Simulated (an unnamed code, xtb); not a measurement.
System: sum formula InOH, net charge 0, singlet state. SMILES: [In][OH]

Atoms: In1, O2, H3. Bonds: In1-O2, O2-H3.

Optimised bond lengths (Å) and angles (degrees) at several levels: GFN2-xTB with xtb; B3LYP-D3(BJ)/def2-TZVP with the unnamed code; wB97X-V/def2-TZVP with the unnamed code.

```tsv
coordinate	GFN2-xTB	B3LYP-D3(BJ)/def2-TZVP	wB97X-V/def2-TZVP
In1-O2	1.925	2.037	2.014
O2-H3	0.952	0.961	0.959
In1-O2-H3	180.0	128.1	129.6
```
